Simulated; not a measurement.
Harmonic frequencies (cm⁻¹) at PBE0-D4/def2-TZVP from the program: 122, 302, 416, 521, 750, 893, 905, 993, 1009, 1039, 1161, 1236, 1331, 1390, 1420, 1731, 2563, 2677, 3166, 3188, 3283.

Each molecule was computed in one conformer, which needn't be the lowest.

(1) Which molecule is it?
A. `BOC=C`
B. `CC1BO1`
C. `BCC=O`
D. `BC(C)=O`

## Answers

(1) A.

Wall times of runs on species here: PBE0-D4/def2-TZVP vibrational analysis (4 runs), 33 to 84 s each. They ran on 2 to 4 threads of Arm Neoverse V2 (where recorded). Some shared hosts; development build.
